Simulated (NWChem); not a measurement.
System: GaH$_{5}$O; SMILES of its parts O.[GaH3]

Output (shortened):

```
             Northwest Computational Chemistry Package (NWChem) 7.3.0
             --------------------------------------------------------

 C1  symmetry detected

                             Geometry "geometry" -> ""
                             -------------------------

 Output coordinates in angstroms (scale by  1.889725989 to convert to a.u.)

  No.       Tag          Charge          X              Y              Z
 ---- ---------------- ---------- -------------- -------------- --------------
    1 Ga                  31.0000     0.00007944    -0.49210493    -0.00364791
    2 H                    1.0000     1.34459150    -0.64849409    -0.75624720
    3 H                    1.0000    -0.00441741    -0.72461910     1.53138235
    4 H                    1.0000    -1.33621117    -0.65542517    -0.76461645
    5 O                    8.0000     0.00066899     1.62280351    -0.02395274
    6 H                    1.0000     0.78399953     2.15272367     0.14956024
    7 H                    1.0000    -0.79577689     2.14863959     0.14462816

 Effective nuclear repulsion energy (a.u.)     120.9534620563

                                Z-matrix (autoz)
                                --------

 Units are Angstrom for bonds and degrees for angles

      Type          Name      I     J     K     L     M      Value
      ----------- --------  ----- ----- ----- ----- ----- ----------
    1 Stretch                  1     2                       1.54873
    2 Stretch                  1     3                       1.55255
    3 Stretch                  1     4                       1.54642
    4 Stretch                  1     5                       2.11501
    5 Stretch                  5     6                       0.96152
    6 Stretch                  5     7                       0.96915
    7 Bend                     1     5     6               123.33919
    8 Bend                     1     5     7               122.72798
    9 Bend                     2     1     3               117.89508
   10 Bend                     2     1     4               120.02529
   11 Bend                     2     1     5                95.51273
   12 Bend                     3     1     4               117.91830
   13 Bend                     3     1     5                99.16331
   14 Bend                     4     1     5                95.80387
   15 Bend                     6     5     7               109.82104
   16 Torsion                  2     1     5     6         -42.13075
   17 Torsion                  2     1     5     7         163.01060
   18 Torsion                  3     1     5     6          77.31979
   19 Torsion                  3     1     5     7         -77.53886
   20 Torsion                  4     1     5     6        -163.13540
   21 Torsion                  4     1     5     7          42.00596

                           NWChem Geometry Optimization
                           ----------------------------

[...]

      ----------------------
      Optimization converged
      ----------------------

  Step       Energy      Delta E   Gmax     Grms     Xrms     Xmax
  ---- ---------------- -------- -------- -------- -------- --------
@   10   -2002.41968481 -2.9D-07  0.00008  0.00003  0.00047  0.00128
                                     ok       ok       ok       ok

                                Z-matrix (autoz)
                                --------

 Units are Angstrom for bonds and degrees for angles

      Type          Name      I     J     K     L     M      Value     Gradient
      ----------- --------  ----- ----- ----- ----- ----- ---------- ----------
    1 Stretch                  1     2                       1.57690    0.00002
    2 Stretch                  1     3                       1.58584    0.00002
    3 Stretch                  1     4                       1.57689    0.00001
    4 Stretch                  1     5                       2.17657    0.00008
    5 Stretch                  5     6                       0.96563    0.00001
    6 Stretch                  5     7                       0.96564    0.00002
    7 Bend                     1     5     6               111.48161    0.00001
    8 Bend                     1     5     7               111.48810    0.00001
    9 Bend                     2     1     3               118.05781    0.00001
   10 Bend                     2     1     4               120.24391    0.00001
   11 Bend                     2     1     5                96.32530   -0.00002
   12 Bend                     3     1     4               118.05782    0.00001
   13 Bend                     3     1     5                96.45877   -0.00008
   14 Bend                     4     1     5                96.31874   -0.00001
   15 Bend                     6     5     7               105.79864   -0.00001
   16 Torsion                  2     1     5     6         -60.38393    0.00000
   17 Torsion                  2     1     5     7        -178.37682    0.00001
   18 Torsion                  3     1     5     6          58.87878   -0.00000
   19 Torsion                  3     1     5     7         -59.11411    0.00000
   20 Torsion                  4     1     5     6         178.14023   -0.00000
   21 Torsion                  4     1     5     7          60.14734   -0.00000

                         Geometry "geometry" -> "geometry"
                         ---------------------------------

 Output coordinates in angstroms (scale by  1.889725989 to convert to a.u.)

  No.       Tag          Charge          X              Y              Z
 ---- ---------------- ---------- -------------- -------------- --------------
    1 Ga                  31.0000     0.00130196    -0.47938029    -0.03800343
    2 H                    1.0000     1.37142024    -0.69864213    -0.78720357
    3 H                    1.0000    -0.00365284    -0.55783638     1.54588283
    4 H                    1.0000    -1.36316830    -0.70352886    -0.79599637
    5 O                    8.0000    -0.00228104     1.69283231    -0.17555575
    6 H                    1.0000     0.76481419     2.07651419     0.26806055
    7 H                    1.0000    -0.77550023     2.07356462     0.25992218

 Effective nuclear repulsion energy (a.u.)     118.8394745530

                Final and change from initial internal coordinates
                --------------------------------------------------

                                Z-matrix (autoz)
                                --------

 Units are Angstrom for bonds and degrees for angles

[...]

 Rotational Constants
 --------------------
 A=   1.869746 cm-1  (  2.690087 K)
 B=   0.222879 cm-1  (  0.320666 K)
 C=   0.220224 cm-1  (  0.316847 K)

 Temperature                      =   298.15K
 frequency scaling parameter      =   1.0000

 Zero-Point correction to Energy  =   28.137 kcal/mol  (  0.044840 au)
 Thermal correction to Energy     =   30.992 kcal/mol  (  0.049389 au)
 Thermal correction to Enthalpy   =   31.584 kcal/mol  (  0.050333 au)

 Total Entropy                    =   67.066 cal/mol-K
   - Translational                =   39.385 cal/mol-K (mol. weight =  89.9597)
   - Rotational                   =   22.380 cal/mol-K (symmetry #  =        1)
   - Vibrational                  =    5.301 cal/mol-K

 Cv (constant volume heat capacity) =   15.068 cal/mol-K
   - Translational                  =    2.979 cal/mol-K
   - Rotational                     =    2.979 cal/mol-K
   - Vibrational                    =    9.109 cal/mol-K

[normal modes left out]

 ----------------------------------------------------------------------------
 Normal Eigenvalue ||           Projected Infra Red Intensities
  Mode   [cm**-1]  || [atomic units] [(debye/angs)**2] [(KM/mol)] [arbitrary]
 ------ ---------- || -------------- ----------------- ---------- -----------
    1      -63.192 ||    0.036833           0.850        35.907       3.998
    2       -0.000 ||    0.008123           0.187         7.919       0.882
    3       -0.000 ||    0.007115           0.164         6.936       0.772
    4       -0.000 ||    0.008689           0.200         8.471       0.943
    5       -0.000 ||    0.001982           0.046         1.932       0.215
    6        0.000 ||    0.001830           0.042         1.784       0.199
    7        0.000 ||    0.000013           0.000         0.012       0.001
    8      285.191 ||    0.031544           0.728        30.751       3.424
    9      358.503 ||    0.129190           2.981       125.941      14.022
   10      394.647 ||    0.012324           0.284        12.014       1.338
   11      549.232 ||    0.175034           4.038       170.632      18.998
   12      635.968 ||    0.013817           0.319        13.470       1.500
   13      746.270 ||    0.180865           4.173       176.316      19.631
   14      760.338 ||    0.168320           3.883       164.087      18.270
   15      761.213 ||    0.203038           4.684       197.932      22.038
   16     1613.981 ||    0.072270           1.667        70.453       7.844
   17     1909.735 ||    0.291598           6.727       284.264      31.651
   18     1944.476 ||    0.308713           7.122       300.949      33.508
   19     1951.616 ||    0.059733           1.378        58.231       6.484
   20     3841.210 ||    0.081188           1.873        79.146       8.812
   21     3939.348 ||    0.142520           3.288       138.936      15.469
 ----------------------------------------------------------------------------

 ===============================================================================
      Negative Nuclear Hessian Mode    1  Eigenvalue =    -63.19 cm**(-1)
 -------------------------------------------------------------------------------
   Raw step length:  0.522 angstroms ;  The Raw step for this mode is:
    1 Ga                  31.0000     0.00113861    -0.00000109    -0.00000020
    2 H                    1.0000    -0.07401502    -0.08438345    -0.10577401
    3 H                    1.0000     0.10757764     0.00038700     0.00035353
    4 H                    1.0000    -0.07498187     0.08391318     0.10532125
    5 O                    8.0000     0.01791909     0.00006482     0.00009497
    6 H                    1.0000    -0.16198676     0.03390611     0.28189699
    7 H                    1.0000    -0.15885298    -0.03477728    -0.28329152

  Geometry after  100.0% step for mode  1; Step length =  0.522 angstroms
   Maximum component (any atom: x,y, or z) displacement:  0.535
    1 Ga                  31.0000     0.00244056    -0.47938137    -0.03800363
    2 H                    1.0000     1.29740522    -0.78302558    -0.89297758
    3 H                    1.0000     0.10392480    -0.55744938     1.54623636
    4 H                    1.0000    -1.43815017    -0.61961568    -0.69067513
    5 O                    8.0000     0.01563805     1.69289713    -0.17546077
    6 H                    1.0000     0.60282743     2.11042031     0.54995754
    7 H                    1.0000    -0.93435321     2.03878734    -0.02336934

  Geometry after -100.0% step for mode  1; Step length =  0.522 angstroms
   Maximum component (any atom: x,y, or z) displacement:  0.535
    1 Ga                  31.0000     0.00016335    -0.47937920    -0.03800324
    2 H                    1.0000     1.44543526    -0.61425868    -0.68142955
    3 H                    1.0000    -0.11123048    -0.55822338     1.54552930
    4 H                    1.0000    -1.28818642    -0.78744204    -0.90131762
    5 O                    8.0000    -0.02020013     1.69276749    -0.17565072
    6 H                    1.0000     0.92680096     2.04260808    -0.01383643
    7 H                    1.0000    -0.61664724     2.10834189     0.54321370

  Geometry after   50.0% step for mode  1; Step length =  0.261 angstroms
   Maximum component (any atom: x,y, or z) displacement:  0.268
    1 Ga                  31.0000     0.00187126    -0.47938083    -0.03800353
    2 H                    1.0000     1.33441273    -0.74083385    -0.84009057
    3 H                    1.0000     0.05013598    -0.55764288     1.54605959
    4 H                    1.0000    -1.40065923    -0.66157227    -0.74333575
    5 O                    8.0000     0.00667850     1.69286472    -0.17550826
    6 H                    1.0000     0.68382081     2.09346725     0.40900904
    7 H                    1.0000    -0.85492672     2.05617598     0.11827642

  Geometry after  -50.0% step for mode  1; Step length =  0.261 angstroms
   Maximum component (any atom: x,y, or z) displacement:  0.268
    1 Ga                  31.0000     0.00073265    -0.47937974    -0.03800334
    2 H                    1.0000     1.40842775    -0.65645040    -0.73431656
    3 H                    1.0000    -0.05744166    -0.55802988     1.54570607
    4 H                    1.0000    -1.32567736    -0.74548545    -0.84865700
    5 O                    8.0000    -0.01124059     1.69279990    -0.17560324
    6 H                    1.0000     0.84580757     2.05956114     0.12711206
    7 H                    1.0000    -0.69607373     2.09095325     0.40156794

  Geometry after   37.4% step for mode  1; Step length =  0.195 angstroms
   Maximum component (any atom: x,y, or z) displacement:  0.200
    1 Ga                  31.0000     0.00172733    -0.47938069    -0.03800351
    2 H                    1.0000     1.34376882    -0.73016711    -0.82671989
    3 H                    1.0000     0.03653730    -0.55769180     1.54601491
    4 H                    1.0000    -1.39118093    -0.67217956    -0.75664920
    5 O                    8.0000     0.00441339     1.69285653    -0.17552027
    6 H                    1.0000     0.70429723     2.08918125     0.37337501
    7 H                    1.0000    -0.83484643     2.06057210     0.15408673

  Geometry after  -37.4% step for mode  1; Step length =  0.195 angstroms
   Maximum component (any atom: x,y, or z) displacement:  0.200
    1 Ga                  31.0000     0.00087658    -0.47937988    -0.03800336
    2 H                    1.0000     1.39907166    -0.66711714    -0.74768724
    3 H                    1.0000    -0.04384299    -0.55798096     1.54575076
    4 H                    1.0000    -1.33515567    -0.73487815    -0.83534355
    5 O                    8.0000    -0.00897547     1.69280809    -0.17559123
    6 H                    1.0000     0.82533115     2.06384714     0.16274609
    7 H                    1.0000    -0.71615402     2.08655713     0.36575763

  Geometry after   18.7% step for mode  1; Step length =  0.098 angstroms
   Maximum component (any atom: x,y, or z) displacement:  0.100
    1 Ga                  31.0000     0.00151464    -0.47938049    -0.03800347
    2 H                    1.0000     1.35759453    -0.71440462    -0.80696173
    3 H                    1.0000     0.01644223    -0.55776409     1.54594887
    4 H                    1.0000    -1.37717461    -0.68785421    -0.77632278
    5 O                    8.0000     0.00106617     1.69284442    -0.17553801
    6 H                    1.0000     0.73455571     2.08284772     0.32071778
    7 H                    1.0000    -0.80517333     2.06706836     0.20700445

  Geometry after  -18.7% step for mode  1; Step length =  0.098 angstroms
   Maximum component (any atom: x,y, or z) displacement:  0.100
    1 Ga                  31.0000     0.00108927    -0.47938008    -0.03800340
    2 H                    1.0000     1.38524595    -0.68287964    -0.76744540
    3 H                    1.0000    -0.02374792    -0.55790867     1.54581679
    4 H                    1.0000    -1.34916198    -0.71920350    -0.81566996
    5 O                    8.0000    -0.00562826     1.69282020    -0.17557349
    6 H                    1.0000     0.79507267     2.07018067     0.21540332
    7 H                    1.0000    -0.74582712     2.08006087     0.31283990
```

Level: PBE0/def2-SVP. The optimisation ended at a saddle point (imaginary frequency).

Problem. Reconstruct the input file.

Solution. One answer among several that fit: the input that was run:
```
start job
memory heap 200 mb stack 900 mb global 1100 mb
geometry units angstroms
  Ga    -0.379446     0.183874    -0.056196
  H     -0.554828     0.631962     1.415889
  H      0.034681     1.257930    -1.097975
  H     -1.101272    -1.083334    -0.570560
  O      1.498730    -0.743624     0.236127
  H      2.198594    -0.361989     0.773783
  H      1.876579    -1.372800    -0.396816
end
basis spherical
  * library def2-svp
end
dft
  xc pbe0
  iterations 150
end
driver
  maxiter 120
end
task dft optimize
task dft freq
```
